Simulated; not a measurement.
All-electron atom: Pa+ in [Rn] 5f2 7s2.

Method: Dirac Kohn-Sham, PBE, spin-unpolarised, spherical densities, finite nucleus; open shells fill j = l - 1/2 first; Fermi nuclear charge, rms radius 5.6995 fm; computed with a radial shooting solver on a logarithmic mesh with Libxc functionals.

Energy parts (hartree):
part                       energy
total                 -27286.2238
kinetic                33180.1360
electron-nucleus      -70177.9756
Hartree                10180.2902
exchange-correlation    -468.6743

Orbitals (lengths in bohr, moments of r in powers of bohr):
| orbital | occ. | eigenvalue (hartree) | <r> | <r^4> | small-component weight |
|---|---|---|---|---|---|
| 1s1/2 | 2 | -4139.290 | 0.01388 | 2.080e-07 | 1.24e-01 |
| 2s1/2 | 2 | -770.1131 | 0.05750 | 0.00002838 | 2.92e-02 |
| 2p1/2 | 2 | -743.0531 | 0.04661 | 0.00001626 | 2.93e-02 |
| 2p3/2 | 4 | -609.8383 | 0.05669 | 0.00003017 | 2.49e-02 |
| 3s1/2 | 2 | -193.8340 | 0.1496 | 0.001010 | 1.00e-02 |
| 3p1/2 | 2 | -181.3737 | 0.1406 | 0.0008572 | 9.96e-03 |
| 3p3/2 | 4 | -150.7724 | 0.1588 | 0.001346 | 8.66e-03 |
| 3d3/2 | 4 | -130.6924 | 0.1370 | 0.0008546 | 8.56e-03 |
| 3d5/2 | 6 | -124.4457 | 0.1424 | 0.0009730 | 8.23e-03 |
| 4s1/2 | 2 | -49.19403 | 0.3258 | 0.02065 | 3.61e-03 |
| 4p1/2 | 2 | -43.56796 | 0.3242 | 0.02107 | 3.51e-03 |
| 4p3/2 | 4 | -35.63627 | 0.3605 | 0.03182 | 3.01e-03 |
| 4d3/2 | 4 | -26.58026 | 0.3579 | 0.03370 | 2.80e-03 |
| 4d5/2 | 6 | -25.11662 | 0.3688 | 0.03781 | 2.68e-03 |
| 4f5/2 | 6 | -13.22776 | 0.3597 | 0.04149 | 2.34e-03 |
| 4f7/2 | 8 | -12.85049 | 0.3651 | 0.04389 | 2.29e-03 |
| 5s1/2 | 2 | -11.01758 | 0.6832 | 0.3824 | 1.14e-03 |
| 5p1/2 | 2 | -8.85121 | 0.7118 | 0.4632 | 1.05e-03 |
| 5p3/2 | 4 | -7.00730 | 0.7911 | 0.7068 | 8.80e-04 |
| 5d3/2 | 4 | -3.82544 | 0.8918 | 1.240 | 6.91e-04 |
| 5d5/2 | 6 | -3.55361 | 0.9203 | 1.409 | 6.54e-04 |
| 5f5/2 | 2 | -0.35548 | 1.540 | 20.31 | 2.66e-04 |
| 5f7/2 | 0 | -0.32918 | 1.588 | 23.67 | 2.53e-04 |
| 6s1/2 | 2 | -1.92972 | 1.512 | 9.326 | 2.76e-04 |
| 6p1/2 | 2 | -1.30897 | 1.691 | 15.23 | 2.20e-04 |
| 6p3/2 | 4 | -1.00637 | 1.920 | 25.63 | 1.71e-04 |
| 7s1/2 | 2 | -0.35686 | 3.770 | 365.6 | 4.50e-05 |

The highest occupied level is 5f5/2 at -9.673 eV. The density falls to 0.001 e/bohr^3 at r = 5.04 bohr. For comparison, the ionisation energy in NIST's Atomic Spectra Database is 11.9 eV (semi-empirical). In exact Kohn-Sham theory the highest level is minus the ionisation energy, but local and semilocal functionals leave it too shallow, through self-interaction and a potential that decays too fast; potentials with the right tail come closer. Summed over all electrons, <r^2> = 85.36 bohr^2, which gives a Langevin (diamagnetic) susceptibility term of -67.6 x 10^-6 cm^3/mol.

Beside tabulated values, note that spin-unpolarised runs miss the spin-polarisation part of the exchange energy of open shells.

Time and hardware: the calculation behind this took 0.22 s (wall time) on one thread (processor not recorded).
